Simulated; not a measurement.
Several starts with the same atoms were relaxed. H6NSi3. Multiplicity 2 throughout.

Level of theory: B3LYP (VWN5)-D3(BJ)/def2-TZVP, unrestricted.

|  | start | first stationary point | final structure | point group | ΔE (kcal/mol) |
|---|---|---|---|---|---|
| A | [NH][SiH2][SiH]=[SiH2] | minimum | [SiH2][Si@H]1N[SiH2]1 | C1 | 24.6 |
| B | [SiH3]N1[SiH][SiH2]1 | minimum | same bonds | C1 | 8.7 |
| C | [SiH3][Si@@H]1N[SiH]1 | minimum | same bonds | C1 | 23.4 |
| D | [SiH2]N1[SiH2][SiH2]1 | minimum | same bonds | Cs | 13.6 |
| E | [SiH3][Si]1N[SiH2]1 | minimum | same bonds | C1 | 19.9 |
| F | N/[Si]=[SiH]/[SiH3] | very flat minimum | same bonds | Cs | 22.4 |
| G | N[Si]([SiH2])=[SiH2] | minimum | same bonds | Cs | 31.9 |
| H | N1[SiH2][SiH][SiH2]1 | minimum | same bonds | Cs | 0.0 |

ΔE is the electronic energy of the final structure above the lowest one found. Bonds are judged by distance (1.2 times the sum of covalent radii, 1.32 for bridging hydrogen, 1.5 where pieces are held stiffly; atoms across a flat four-ring of two O, N, S or halogen bridges, and doubly bridged s-block atoms, are not joined). An optimiser finds the nearest stationary point, so a lower structure may exist. Each isomer stands in the conformation that its start led to.
